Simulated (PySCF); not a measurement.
Isomers of C3H6S. Gas-phase values, no solvent. One relaxed conformer stands for each flexible species; it need not be the lowest. Strings in code marks are SMILES.

The numbers are results of ωB97X-D3(BJ)/def2-TZVP // PBE0-D3(BJ)/def2-TZVP (PySCF 2.14.0), not measurements. Excitations are Tamm–Dancoff values on a coarser integration grid. The basis has no diffuse functions, so Rydberg states are missing or too high.

```csv
species,HOMO (eV),T1 excitation (TDA) (eV),S1 excitation (TDA) (eV),brightest of the four lowest singlets (TDA) (eV)
`SC1CC1` (H–S–C–C torsion 37°),…,…,5.38,–
"`C(C=C)S` (C–C–C–S torsion -119°, C–C–S–H torsion 57°)",-9.30,4.53,5.67,7.71
`CC(C)=S`,-8.70,2.21,2.67,6.32
`C/C=C/S` (C–C–S–H torsion 0°),-8.52,4.02,…,6.47
`C/C=C\S` (C–C–S–H torsion 0°),…,4.02,5.70,6.56
`CCC=S` (C–C–C–S torsion 120°),…,2.05,2.54,…
`C=C(C)S` (C–C–S–H torsion 0°),-8.77,4.13,5.47,6.53
`C1CSC1`,-8.71,4.24,…,7.33
```

Problem. What belongs in the gaps?

Solution. 
- `SC1CC1` (H–S–C–C torsion 37°), HOMO (eV): -8.91
- `SC1CC1` (H–S–C–C torsion 37°), T1 excitation (TDA) (eV): 4.91
- `C/C=C/S` (C–C–S–H torsion 0°), S1 excitation (TDA) (eV): 5.40
- `C/C=C\S` (C–C–S–H torsion 0°), HOMO (eV): -8.60
- `CCC=S` (C–C–C–S torsion 120°), HOMO (eV): -8.86
- `CCC=S` (C–C–C–S torsion 120°), brightest of the four lowest singlets (TDA) (eV): 6.46
- `C1CSC1`, S1 excitation (TDA) (eV): 4.74
